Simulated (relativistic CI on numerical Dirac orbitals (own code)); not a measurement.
Level scheme of Fr⁸⁺

Calculated at this level of theory: Dirac-Coulomb-Breit CI, KLI orbitals optimised for each configuration, a model potential for QED, unscaled Slater integrals (own radial code, finite nucleus).

Configuration list (outside the closed core [Xe] 4f14): 5d¹⁰6s, 5d¹⁰6p, 5d¹⁰6d, 5d⁹6s², 5d¹⁰5f, 5d¹⁰6f, 5d⁹6s5f, 5d¹⁰6g, 5d¹⁰7s, 5d⁹6s6p, 5d¹⁰7p, 5d⁹6s5g, 5d¹⁰7d, 5d¹⁰5g, 5d¹⁰8s, 5d¹⁰8p, 5d⁹6s6d, 5d¹⁰8d, 5d⁹6s7s, 5d⁹6s7p. Double excitations out of closed p, d and f shells are left out; levels of such configurations are missing from the list, as are those of other unlisted configurations, and high levels can miss mixing partners.

The lowest level is 5d¹⁰6s ²S1/2, with 100 % of that term; Hund's rules for 5d¹⁰6s give ²S with J = 1/2, in agreement.

| No. | Configuration | Term | J | E (cm⁻¹) | % | Next component (%) | Landé g |
| --- | --- | --- | --- | --- | --- | --- | --- |
| 1 | 5d¹⁰6s | ²S | 1/2 | 0 | 100 |  | 2.002 |
| 2 | 5d¹⁰6p | ²P° | 1/2 | 126338 | 99 | 1 5d⁹6s5f ²P° | 0.665 |
| 3 | 5d¹⁰6p | ²P° | 3/2 | 187762 | 99 | 1 5d⁹6s5f ²P° | 1.334 |
| 4 | 5d¹⁰5f | ²F° | 5/2 | 303575 | 100 |  | 0.856 |
| 5 | 5d¹⁰5f | ²F° | 7/2 | 305751 | 100 |  | 1.143 |
| 6 | 5d⁹6s² | ²D | 5/2 | 324838 | 99 | 1 5d¹⁰6d ²D | 1.199 |
| 7 | 5d⁹6s² | ²D | 3/2 | 363724 | 76 | 24 5d¹⁰6d ²D | 0.799 |
| 8 | 5d¹⁰6d | ²D | 3/2 | 373603 | 76 | 24 5d⁹6s² ²D | 0.799 |
| 9 | 5d¹⁰6d | ²D | 5/2 | 380614 | 99 | 1 5d⁹6s² ²D | 1.200 |
| 10 | 5d⁹6s6p | ⁴P° | 5/2 | 427242 | 51 | 26 ⁴D° | 1.406 |
| 11 | 5d¹⁰7s | ²S | 1/2 | 439334 | 100 |  | 2.002 |
| 12 | 5d⁹6s6p | ⁴F° | 7/2 | 440330 | 50 | 26 ²F° | 1.258 |
| 13 | 5d⁹6s6p | ²F° | 5/2 | 440684 | 45 | 28 ⁴F° | 1.077 |
| 14 | 5d⁹6s6p | ⁴D° | 3/2 | 444919 | 27 | 23 ²P° | 1.193 |
| 15 | 5d⁹6s6p | ⁴F° | 3/2 | 470100 | 76 | 13 ²D° | 0.546 |
| 16 | 5d⁹6s6p | ²F° | 5/2 | 483752 | 42 | 37 ⁴F° | 1.014 |
| 17 | 5d⁹6s6p | ⁴P° | 3/2 | 484156 | 32 | 27 ²P° | 1.268 |
| 18 | 5d⁹6s6p | ⁴D° | 1/2 | 486211 | 61 | 21 ⁴P° | 0.666 |
| 19 | 5d⁹6s6p | ⁴F° | 9/2 | 490032 | 100 |  | 1.333 |
| 20 | 5d¹⁰7p | ²P° | 1/2 | 493097 | 95 | 3 5d⁹6s6p ⁴D° | 0.669 |
| 21 | 5d⁹6s6p | ²D° | 5/2 | 501175 | 47 | 27 ⁴D° | 1.307 |
| 22 | 5d⁹6s6p | ⁴D° | 7/2 | 501271 | 67 | 23 ²F° | 1.343 |
| 23 | 5d⁹6s6p | ²P° | 3/2 | 501877 | 40 | 31 ²D° | 1.236 |
| 24 | 5d⁹6s6p | ²P° | 1/2 | 503591 | 86 | 13 ⁴P° | 0.935 |
| 25 | 5d¹⁰7p | ²P° | 3/2 | 516728 | 95 | 3 5d⁹6s6p ²P° | 1.330 |
| 26 | 5d⁹6s6p | ⁴P° | 1/2 | 529867 | 64 | 24 ⁴D° | 1.800 |
| 27 | 5d⁹6s6p | ²F° | 7/2 | 531795 | 76 | 23 ⁴F° | 1.167 |
| 28 | 5d⁹6s6p | ²P° | 3/2 | 532153 | 69 | 19 ²D° | 1.245 |
| 29 | 5d⁹6s6p | ⁴D° | 3/2 | 538956 | 50 | 20 ²P° | 1.262 |
| 30 | 5d⁹6s6p | ²D° | 5/2 | 539988 | 63 | 24 ⁴D° | 1.210 |

Energies count from the lowest computed level; ° marks odd parity.

The mean weight of the leading LS term, summed over parents, in these 30 levels is 73 %, and that of the leading jj configuration (from the same eigenvectors) 90 %, so jj coupling describes them better and the LS labels are nominal.

At this charge configurations can still be misplaced by up to about 7 % of their energy. Levels and lines within the n = 5 or 6 shells can be off by up to 10 % or somewhat more, and those that change n by about 2 %, since core polarisation is missing. Levels that differ in their count of f electrons can be misplaced by several ten thousand cm⁻¹, since the correlation energy of f electrons is missing or only estimated; rates across such gaps can be off by orders of magnitude.

LS names give the leading component of a level, which can be under half, so a name can repeat, a term be missing and a line seem to break the LS rules.

Time and hardware: the run behind this took 1.5 s (wall time) on one thread of AMD EPYC 9R45 (Zen 5). The host was shared, so the time is rough.
